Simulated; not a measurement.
Values are calculated unless marked as measured or tabulated.
Neutral arsenic, configuration [Ar] 3d10 4s0.5 4p4.5 (fractional occupations, a model configuration).

Code: a radial shooting solver on a logarithmic mesh with Libxc functionals. Model: scalar-relativistic Kohn-Sham, SCAN, spin-polarised, spherical densities, finite nucleus; open shells are filled with parallel spins first; meta-GGA in the generalised Kohn-Sham scheme; Fermi nuclear charge, rms radius 4.0968 fm.

Energy parts (hartree):
total: -2260.86958
kinetic: 2304.43079
electron-nucleus: -5446.92475
Hartree: 965.73031
exchange-correlation: -84.10592

Orbitals (lengths in bohr, moments of r in powers of bohr):
orbital  occ.  eigenvalue (hartree)     <r^2>
1s up       1             -431.9674  0.002788
1s down     1             -431.9620  0.002788
2s up       1             -55.22691   0.04838
2s down     1             -55.22590   0.04838
2p up       3             -48.35194   0.03847
2p down     3             -48.34832   0.03847
3s up       1              -7.29615    0.4104
3s down     1              -7.29163    0.4101
3p up       3              -5.14067    0.4461
3p down     3              -5.13470    0.4448
3d up       5              -1.61931    0.5805
3d down     5              -1.60765    0.5690
4s up     0.5              -0.63997     4.204
4p up       3              -0.26506     6.633
4p down   1.5              -0.18804     7.826

The highest occupied level is 4p down at -5.117 eV. Spin moment in Bohr magnetons: 2.

Empty levels of this run are not shown, since the potential may be unsettled where no density lies.

The calculation behind this needed 0.18 s (wall time) on one thread (processor not recorded).
